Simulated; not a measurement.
Consider the formal exchange of groups at a B–Al bond: `CC[BH][AlH2]` + `BC` → `BCBCC` + `[AlH3]`.

Isolated molecules relaxed with PBE0-D4/def2-TZVP; ΔE leaves out vibrations. CCSD(T)/CBS is the MP2 limit (def2-TZVPP, def2-QZVPP) plus CCSD(T) − MP2 in def2-TZVPP, frozen cores. This one scheme is used for every species. DFT in def2-TZVPP. Each species was taken in one conformer, which may not be the lowest.

Is it downhill or uphill in electronic energy at CCSD(T)/CBS, and by how much? (Best estimate.)

Computed: Downhill: ΔE = -12.2 kcal/mol.

What do these levels give: ωB97M-V, PBE, HF/def2-TZVPP, MP2/def2-TZVPP, CCSD/def2-TZVPP, HF/CBS(def2)? (Estimate.)

The program gave: ωB97M-V -13.1, PBE -10.3, HF/def2-TZVPP -11.9, MP2/def2-TZVPP -14.1, CCSD/def2-TZVPP -12.0, HF/CBS(def2) -12.1 kcal/mol.

Largest T1 diagnostic among the species: 0.011.

Wall times of runs on species here: CCSD(T)/def2-TZVPP single point (4 runs), 0.85 s to 13 min each. They ran on 2 to 4 threads of Arm Neoverse V1 (where recorded). Some shared hosts; development build.
